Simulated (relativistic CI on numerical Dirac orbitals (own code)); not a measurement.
## How well does a small relativistic CI reproduce O³⁺?

Method of calculation: Dirac-Coulomb-Breit CI, separate exchange-only KLI orbitals for each configuration, model QED (radiative potential, 1s self-energy scaled to tabulated hydrogen-like ionisation energies), valence Slater integrals scaled by 0.85, configuration energies shifted to the measured levels that pair with them (semi-empirical) (own radial code, finite nucleus).

Configurations in the expansion (outside the closed core 1s2): 2s2 2p, 2s 2p2, 2p3, 2s2 3s, 2s2 3d, 2s 2p 3s, 2s 2p 3p, 2s2 4s, 2s 2p 3d, 2s2 4p, 2s2 4d, 2s2 5s, 2s2 5p, 2s2 5d, 2s 2p 4s, 2s2 3p, 2p2 3s, 2p2 3p, 2p2 3d, 2s2 4f, 2s 3s2, 2s 2p 4p, 2s 2p 4d, 2s 2p 4f, 2s 3s 3p, 2s 3s 3d, 2s 3p2, 2s 3p 3d, 2s 3d2, 2p 3s2. Levels of other configurations are missing.

```tsv
Configuration	Term (tabulated)	J	Measured (cm⁻¹)	Computed	Error	Purity (%)
2s2 2p	2P°	1/2	0.0	0	0	97
2s2 2p	2P°	3/2	385.9	379	-7	97
2s 2p2	4P	1/2	71439.8	72286	846	100
2s 2p2	4P	3/2	71570.1	72414	844	100
2s 2p2	4P	5/2	71755.5	72590	835	100
2s 2p2	2D	5/2	126936.3	126935	-1	99
2s 2p2	2D	3/2	126950.2	126951	1	99
2s 2p2	2S	1/2	164366.4	158927	-5440	99
2s 2p2	2P	1/2	180480.8	176747	-3734	99
2s 2p2	2P	3/2	180724.2	176984	-3740	99
2p3	4S°	3/2	231537.5	231537	0	100
2p3	2D°	5/2	255155.9	258394	3238	99
2p3	2D°	3/2	255184.9	258426	3241	99
2p3	2P°	1/2	289015.4	288688	-327	96
2p3	2P°	3/2	289023.5	288694	-329	96
2s2 3s	2S	1/2	357614.3	357608	-7	93
2s2 3d	2D	3/2	419533.9	419538	4	94
2s2 3d	2D	5/2	419550.6	419552	1	94
2s 2p 3s	4P°	1/2	438849.0	439962	1113	99
2s 2p 3s	4P°	3/2	438983.9	440094	1110	99
2s 2p 3s	4P°	5/2	439230.9	440337	1106	99
2s 2p 3s	2P°	1/2	452806.6	452800	-6	96
2s 2p 3s	2P°	3/2	453071.5	453062	-10	96
2s 2p 3p	2P	1/2	467229.3	468023	794	85
2s 2p 3p	2P	3/2	467344.9	468146	801	87
2s 2p 3p	4D	1/2	468337.4	468370	33	88
2s 2p 3p	4D	3/2	468414.9	468439	24	90
2s 2p 3p	4D	5/2	468550.6	468553	2	99
2s 2p 3p	4D	7/2	468760.0	468760	0	99
2s 2p 3p	4S	3/2	474478.1	473312	-1166	100
2s2 4s	2S	1/2	485821.7	485819	-2	87
2s 2p 3p	2S	1/2	492890.9	490223	-2668	87
2s 2p 3d	4F°	3/2	495169.0	497108	1939	100
2s 2p 3d	4F°	5/2	495246.1	497182	1936	100
2s2 4p	2P°	1/2	499994.9	500008	13	95
2s2 4p	2P°	3/2	500037.8	500050	12	95
2s 2p 3d	4P°	3/2	504208.9	504205	-4	98
2s 2p 3d	4P°	1/2	504282.3	504275	-7	99
2s2 4d	2D	3/2	510569.7	510569	-1	99
2s2 4d	2D	5/2	510574.1	510574	0	99
2s 2p 3d	2P°	3/2	514220.4	514194	-27	76
2s 2p 3d	2P°	1/2	514371.3	514324	-47	75
2s 2p 3s	2P°	1/2	518699.0	518486	-213	72
2s 2p 3s	2P°	3/2	518709.0	518476	-233	73
2s2 5s	2S	1/2	539368.0	539361	-7	89
2s2 5p	2P°	1/2	546803.4	546804	1	98
2s2 5p	2P°	3/2	546818.7	546820	1	98
2s 2p 3p	2D	3/2	547326.0	545381	-1945	91
2s 2p 3p	2D	5/2	547355.0	545417	-1938	92
2s 2p 3p	2P	1/2	549792.0	546658	-3134	92
2s 2p 3p	2P	3/2	549855.0	546718	-3137	92
2s2 5d	2D	3/2	552029.6	552030	0	100
2s2 5d	2D	5/2	552032.3	552032	0	100
2s 2p 3p	2S	1/2	554464.0	553006	-1458	77
2s 2p 4s	4P°	1/2	568901.0	568900	-1	98
2s 2p 4s	4P°	3/2	569036.0	569034	-2	98
```

Measured levels from Moore, Selected Tables of Atomic Spectra, NSRDS-NBS 3, section 10; pairs were made by configuration, J and term (by the parent term or in order of energy where a name repeats, and in order of energy where the table uses no LS term). Purity is the weight of the leading LS term in the computed level. The table was read from a scan.

Mean error of the excited levels by configuration (cm⁻¹): 2s2 2p -7; 2s 2p2 -1299; 2p3 1165; 2s2 3s -7; 2s2 3d 2; 2s 2p 3s 410; 2s 2p 3p -1061; 2s2 4s -2; 2s 2p 3d 632; 2s2 4p 13; 2s2 4d 0; 2s2 5s -7; 2s2 5p 1; 2s2 5d 0; 2s 2p 4s -1. Over the 55 excited levels shown the mean absolute error is 863 cm⁻¹ and the largest 5440, and the median relative error of those above 1,000 cm⁻¹ is 0.0081 %. The shifts were fitted to measured levels, so these figures are no test of a prediction. Even a pair in which no doubt was found can be wrongly paired or wrongly tabulated, most likely where its miss stands apart from the others of its configuration.

Configurations with paired levels, all but the ground configuration, were shifted by the median error of the pairs that the fit used. It passed over far pairs, so a shift can rest on a single level. Where that level is wrongly paired or wrongly tabulated, the shifted configuration takes over the error and still seems to agree. The other configurations borrow a shift and can be off by several thousand cm⁻¹ or more.

Shifts applied (cm⁻¹), with the number of pairs in the last round of the fit: 2s 2p2 -1425 (8); 2p3 -4179 (5); 2s2 3s 1763 (1); 2s2 3d 280 (2); 2s 2p 3s 1186 (7); 2s 2p 3p -1003 (11); 2s2 4s -15123 (1); 2s 2p 3d 892 (6); 2s2 4p -14911 (2); 2s2 4d -14823 (2); 2s2 5s -15141 (1); 2s2 5p -15353 (2); 2s2 5d -15123 (2); 2s 2p 4s -781 (2).

Run time: the calculation behind this took 0.96 s on one thread of Intel Xeon 6975P-C (Granite Rapids). The host was shared with other jobs.
